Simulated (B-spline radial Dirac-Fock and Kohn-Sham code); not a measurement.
# Rn⁶¹⁺: scattering cross sections and density moments

System: the Rn⁶¹⁺ ion in the configuration [Ar] 3d7.

These are calculated numbers from a radial B-spline solver; the model is relativistic Hartree-Fock (Dirac-Fock) wave functions, averaged over the configuration.

* Sum of ⟨r⟩: 2.756 bohr
* Sum of ⟨r²⟩: 0.4295 bohr²
* Sum of ⟨1/r⟩: 546.57 per bohr
* Langevin diamagnetic susceptibility: -0.340 × 10⁻⁶ cm³/mol
* Lamb shielding (α²/3)Σ⟨1/r⟩: 9702 ppm

Coherent scattering is the Thomson cross section weighted by f₀², without anomalous dispersion; incoherent scattering is Klein-Nishina weighted by S. The Lamb formula is the non-relativistic shielding expression. Electron correlation is left out. A dash stands where the photon energy is too low for the impulse approximation behind that column.

| hν (keV) | coherent (b) | incoherent (b) | incoherent per electron (b) |
| --- | --- | --- | --- |
| 1 | 415.4 | – | – |
| 2 | 414.4 | – | – |
| 5 | 407.4 | – | – |
| 10 | 383.8 | – | – |
| 20 | 309.3 | – | – |
| 50 | 130.2 | 5.365 | 0.215 |
| 100 | 50.00 | 7.614 | 0.305 |
| 1000 | 0.8419 | 5.116 | 0.205 |

Incoherent scattering overtakes coherent scattering between 100 and 1000 keV.
